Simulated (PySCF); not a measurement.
## J couplings in 3-Fluoropyridine

Bonds (- single, = double, # triple, : aromatic): F1-C2 1.328 Å, C2:C3 1.387 Å, C3:C4 1.392 Å, C4:C5 1.395 Å, C5:N6 1.331 Å, N6:C7 1.327 Å, C7:C2 1.393 Å. C3 carries H8; C4 carries H9; C5 carries H10; C7 carries H11.

Indirect spin–spin couplings were computed at B3LYP/pcJ-1 (spin–dipole term only in couplings to heteroatoms) (PySCF 2.14) on a PBE0-D3(BJ)/def2-SVP structure, for the isolated molecule, without vibrational or relativistic corrections. Couplings are averaged over pairs made equivalent by symmetry, fast rotation or ring inversion, so a value needn't be that of the named pair in this geometry, while other rotamers aren't included; one pair stands for each set, and the list holds a selection of those of at least 1.5 Hz over up to four bonds. One-bond C–F couplings come out tens of Hz too large with common functionals.

Isotopes: 19F, 13C, 1H, 15N.

```
   pair  bonds  J (Hz)
 F1, C2      1  -328.3
 C2, C3      1       ?
 C2, C7      1       ?
 C3, C4      1    60.5
 C3, H8      1   171.5
 C4, C5      1    58.6
 C4, H9      1       ?
C5, H10      1   189.9
C7, H11      1   191.2
 F1, C3      2    15.0
 C2, H8      2    -4.5
C2, H11      2     2.4
 C4, N6      2     2.9
C4, H10      2       ?
 C5, C7      2    -5.5
 C5, H9      2     3.4
 F1, H8      3       ?
 C3, N6      3       ?
 C5, H8      3     7.4
C5, H11      3       ?
C7, H10      3    13.0
 H8, H9      3     9.3
H9, H10      3     5.2
 F1, C5      4     7.5
C4, H11      4    -1.9
H8, H11      4       ?
```

**Question.** Estimate the withheld couplings, with signs.

**Answer.** 
- 1J(C2,C3) = 73.0 Hz (bond length 1.387 Å)
- 1J(C2,C7) = 72.5 Hz (bond length 1.393 Å)
- 1J(C4,H9) = 171.5 Hz (bond length 1.092 Å, sp2 carbon)
- 2J(C4,H10) = 11.0 Hz (angle at C5 120°)
- 3J(F1,H8) = 8.6 Hz (dihedral angle 0°)
- 3J(C3,N6) = -3.5 Hz
- 3J(C5,H11) = 12.4 Hz (dihedral angle 180°)
- 4J(H8,H11) = 3.0 Hz

The B3LYP/pcJ-1 indirect spin-spin coupling run behind this (11 atoms in its input) needed 32 s of wall time on one thread (processor not recorded).
